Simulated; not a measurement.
PBE against PBE0 for H10Si5 (SMILES [SiH3][SiH]1[SiH2][SiH2][SiH2]1), multiplicity 1. Each level is taken at its own relaxed geometries (where no basis is named, def2-TZVP; DFT functionals carry a dispersion term only where D3 is named).

The structure compared is the lowest at PBE0 among those that both levels reach and that pass the checks made (modes over 15 cm⁻¹, clear bonding, no singlet with degenerate open orbitals and, where defined, T1 under 0.022 for singlets or 0.03 for open shells and <S²> within 0.1 of the pure value). Its geometry at PBE0:

```xyz
15

Si     2.1995    -0.9784    -0.6507
Si     0.9360     0.4440     0.7095
Si    -0.9787    -0.6742     1.5044
Si    -2.0444    -0.0547    -0.5005
Si    -0.5274     1.7418    -0.6030
H      2.8875    -2.0166     0.1636
H      1.3001    -1.6578    -1.6221
H      3.2245    -0.2124    -1.4101
H      1.8140     1.1388     1.6940
H     -0.8768    -2.1136     1.8690
H     -1.5745     0.0735     2.6480
H     -3.5057     0.2249    -0.4929
H     -1.7421    -1.0453    -1.5715
H     -0.0638     2.2385    -1.9272
H     -1.0480     2.8917     0.1897
```
Charge 0, spin multiplicity 1.

| quantity | PBE | PBE0 | PBE − PBE0 |
|---|---|---|---|
| mean Si–H bond (Å) | 1.499 | 1.489 | +0.010 |
| mean Si–Si bond (Å) | 2.361 | 2.351 | +0.010 |
| highest mode (cm⁻¹) | 2165 | 2225 | -60 |
| harmonic zero-point energy (kcal/mol) | 51.76 | 53.52 | -1.77 |

From some starts the two end differently, for example:
- H15 moved onto Si4: PBE gives same bonds (Cs minimum); PBE0 gives lost Si–Si; formed Si–H (bonds: 11 H–Si, 4 Si–Si) (C1 minimum, +33.5 kcal/mol above the structure compared).

The ab initio and DFT runs are restricted. Only some starts were tried; other isomers or loose complexes may lie lower. Modes are matched by rank, not by symmetry. 

PBE0 is itself an approximate functional, so these are differences between two approximations. Differences are taken before rounding.
Bonds are judged by distance (1.2 times the sum of covalent radii, 1.32 for bridging hydrogen, 1.5 where pieces are held stiffly; atoms across a flat four-ring of two O, N, S or halogen bridges, and doubly bridged s-block atoms, are not joined).
